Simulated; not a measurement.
Reactions of C$_{2}$H$_{5}$FGaI (`FC(I)[CH2][GaH2]`).

Computed with an electronic-structure code on PBE0-D4/def2-TZVP structures; ΔE is electronic, products minus reactants. CCSD(T)/CBS is the MP2 limit (def2-TZVPP, def2-QZVPP) plus CCSD(T) − MP2 in def2-TZVPP, frozen cores. This one scheme is used for every species. DFT in def2-TZVPP. def2 core potentials past Kr. For Ga, I outer-core shells are correlated without core-valence functions, which leaves a few kJ/mol of doubt a bond. Scalar relativity is left out up to krypton. Each species was taken in one conformer, which may not be the lowest. Close contacts that the SMILES don't draw, and that count in the energies: Ga···I 3.02 Å in `FC(I)[CH2][GaH2]`; Ga···S 2.62 Å in `S[CH2][GaH2]`; Ga···O 2.21 Å in `OB[NH][GaH2]`.

```tsv
reaction	ωB97M-V (eV)	LDA (SPW92) (eV)	PBE-D4 (eV)	CCSD(T)/CBS(def2) (eV)
`FC(I)[CH2][GaH2]` + `O[SiH3]` → `[SiH3][O][GaH2]` + `CC(F)I`	-0.92	-0.70	-0.79	-0.88
`FC(I)[CH2][GaH2]` + `[CH3][AlH][O][SiH3]` → `[CH3][AlH][O][SiH2][GaH2]` + `CC(F)I`	-0.08	-0.03	-0.14	-0.02
`FC(I)[CH2][GaH2]` + `O[SiH](S)Cl` → `S[SiH](Cl)[O][GaH2]` + `CC(F)I`	-1.00	-0.74	-0.86	-0.96
`FC(I)[CH2][GaH2]` + `O[SiH3]` → `FC(I)O[SiH3]` + `[CH3][GaH2]`	0.27	0.33	0.29	0.39
`FC(I)[CH2][GaH2]` + H₂S → `S[CH2][GaH2]` + `FCI`	0.32	0.39	0.31	0.35
`FC(I)[CH2][GaH2]` + `NBO` → `OB[NH][GaH2]` + `CC(F)I`	-0.44	-0.30	-0.27	-0.42
```

Largest T1 diagnostic: 0.014, for `[SiH3][O][GaH2]`.

Wall times of runs on species here: PBE0-D4/def2-TZVP vibrational analysis (15 runs), 2.9 s to 3.6 min each. They ran on 2 to 4 threads of various AMD EPYC and Arm Neoverse processors (where recorded), plus one NVIDIA H100 GPU for 2 of the runs. Some shared hosts and GPUs; development build.
